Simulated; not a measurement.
# Ligand exchange: C2H3I + SiH(CH3)2(SiH3) → C2H6Si + SiH(CH3)2I

Gas-phase species: C2H3I (vinyl iodide) `C=CI`, singlet; SiH(CH3)2(SiH3), singlet; C2H6Si (vinylsilane) `C=C[SiH3]`, singlet; SiH(CH3)2I, singlet. The partners trade I for SiH3: C–I and Si–SiH3 bonds give way to C–SiH3 and Si–I.

Shapes, held fixed at every level: PBE0-D4/def2-TZVP. Programs: an electronic-structure code. The zero-point and thermal change to 298 K, harmonic and unscaled (PBE0-D4/def2-TZVP), is +2.9 kJ/mol.

```
              level                    kind  ΔH(298 K) (kJ/mol)  less CCSD(T)/def2-TZVPP
   SPW92/def2-TZVPP                     LDA              -123.1                    +11.2
BHLYP-D4/def2-TZVPP           global hybrid              -147.0                    -12.7
 PBE0-D4/def2-TZVPP           global hybrid              -131.5                     +2.8
 wB97M-V/def2-TZVPP  range-separated hybrid              -144.9                    -10.6
       MP2/def2-SVP     perturbation theory              -144.7                    -10.4
     MP2/def2-TZVPP     perturbation theory              -145.4                    -11.1
    CCSD/def2-TZVPP   coupled cluster or CI              -137.8                     -3.5
 CCSD(T)/def2-TZVPP   coupled cluster or CI              -134.3                      0.0
```

The highest level, CCSD(T)/def2-TZVPP, gives ΔH(298 K) = -134.3 kJ/mol; the levels span -147.0 to -123.1. The column of differences is taken from that level and isn't an error. No measured value is set beside it here. For atoms past krypton def2 sets carry core potentials with scalar relativity. Outer-core shells of I are correlated, in sets that cover them unevenly.

Time and hardware: 28 timed runs behind this (inputs of 6 to 14 atoms) took 0.95 s to 3.8 min of wall time each (median 3.6 s), on 2 to 4 threads of various Arm Neoverse and Intel Xeon processors (where recorded). For example: CCSD(T)/def2-SVP single point (4 runs), 1.3 to 7 s each; PBE0-D4/def2-TZVP vibrational analysis (4 runs), 34 s to 2.9 min each. This isn't a like-for-like benchmark. Some hosts were shared, so the times are rough. The program was a development build.
